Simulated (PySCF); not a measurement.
Computed with PBE0-D3(BJ)/def2-TZVP run with PySCF. Gas-phase values, no solvent. One relaxed conformer stands for a flexible species; it need not be the lowest. 

Reference species (SMILES): `C(CC)N` (neutral, multiplicity 1).

```
Quantity          Value
-------------  --------
HOMO–LUMO gap   7.88 eV
HOMO           -6.76 eV
```

Changed species: `C(NC)C` (C–C–N–C torsion 64°).

### Question
Give the shifts of the HOMO–LUMO gap and HOMO.

### Answer
the HOMO–LUMO gap drops by 0.43 eV, to 7.45 eV; the HOMO goes up by 0.51 eV, to -6.25 eV.
